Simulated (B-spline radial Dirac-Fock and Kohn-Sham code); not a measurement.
Calculated with an atomic code on a B-spline grid, using multi-electron Dirac-Fock with separately optimised hole states, Breit and Lamb-shift corrections added in first order. The model has no electron correlation.

Question: An atom or ion in its tabulated ground configuration has these computed binding energies (the last is its least bound level). Which is it?

| level | binding energy (eV) |
| --- | --- |
| 2s | 29020.7 |
| 2p1/2 | 28061.1 |
| 3s | 8069.8 |
| 4p1/2 | 2436.3 |
| 4d3/2 | 1717.0 |
| 4f5/2 | 1225.5 |
| 5d | 699.1 |

Answer: Md²⁴⁺: Z = 101 with 77 electrons, [Xe] 4f14 5d9.

Question: Identify the element and charge state from the binding energies below (tabulated ground configuration; the least bound level is included).

```
level  binding energy (eV)
   1s             130599.4
2p3/2              21337.0
3p3/2               7157.0
   4s               3779.3
4p1/2               3598.7
4d3/2               2967.3
   4f               2576.2
```

Answer: Cm⁴⁹⁺: Z = 96 with 47 electrons, [Kr] 4d10 4f1. The hydrogen-like estimate √(E/Ry) = 98.0 for the K level lies 2.0 above Z (screening lowers it, relativity raises it); the outermost level, at 2576.2 eV, points to the charge.

Question: Identify the element and charge state from the binding energies below (tabulated ground configuration; the least bound level is included).

```csv
level,binding energy (eV)
1s,4299.8
2s,680.1
2p1/2,593.6
2p3/2,589.8
```

Answer: Ca¹⁰⁺: Z = 20 with 10 electrons, [He] 2s2 2p6. The hydrogen-like estimate √(E/Ry) = 17.8 for the K level lies 2.2 below Z; the outermost level, at 589.8 eV, points to the charge.

Question: An atom or ion in its tabulated ground configuration has these computed binding energies (the last is its least bound level). Which is it?

```csv
level,binding energy (eV)
K,135584.3
L1,33287.5
"L2,3",29606.1
```

Answer: Am⁸⁷⁺: Z = 95 with 8 electrons, [He] 2s2 2p4. The hydrogen-like estimate √(E/Ry) = 99.8 for the K level lies 4.8 above Z (screening lowers it, relativity raises it); the outermost level, at 29606.1 eV, points to the charge.

Question: Identify the element and charge state from the binding energies below (tabulated ground configuration; the least bound level is included).

```
level  binding energy (eV)
    K              60062.9
   L1              14383.4
 L2,3              13593.2
```

Answer: Dy⁶⁰⁺: Z = 66 with 6 electrons, [He] 2s2 2p2. The hydrogen-like estimate √(E/Ry) = 66.4 for the K level lies 0.4 above Z (screening lowers it, relativity raises it); the outermost level, at 13593.2 eV, points to the charge.
